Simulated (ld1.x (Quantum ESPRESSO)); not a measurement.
## Pseudopotential generation for gold: TM, PBE, fully relativistic.

Au, norm-conserving Troullier–Martins (Kleinman–Bylander form), made with ld1.x (Quantum ESPRESSO) 7.5 (PBE, fully relativistic). Core [Kr] 4d10, reference 4f14 5s2 5p6 5d9 6s0 6p0 (charge +2). Waves: 5p (bound): rc 1.60 bohr; 5d (bound): rc 1.95 bohr; 4f (bound): rc 0.70 bohr; 5s (bound): rc 1.50 bohr. Local part: the s channel. Core correction: none.

Open shells are filled in proportion to 2j + 1 (rel_dist='average').

All-electron outer shells of the reference configuration (PBE, scalar-relativistic, ld1.x):

```
shell  level (eV)  outermost node (bohr)  outermost maximum (bohr)
   4p     -568.13                   0.22                      0.40
   4d     -347.62                   0.20                      0.41
   5s     -130.01                   0.48                      0.84
   4f     -102.84                      –                      0.37
   5p      -81.30                   0.52                      0.96
   5d      -27.33                   0.56                      1.20
   6s      -22.76                   1.10                      2.13
   6p      -14.61                   1.29                      2.70
```

Does this generation succeed?

No. ld1.x (Quantum ESPRESSO) 7.5 stopped with "run_pseudo: Errors in PS-KS equation": the pseudo-atom solver did not find the valence states with the expected number of nodes, which is the usual sign of a ghost state. Before that it printed "Warning: n=4, l=3 expected 0 nodes, found 1".

Time and hardware: the calculation behind this lasted 0.77 s of wall time on one thread (processor not recorded).
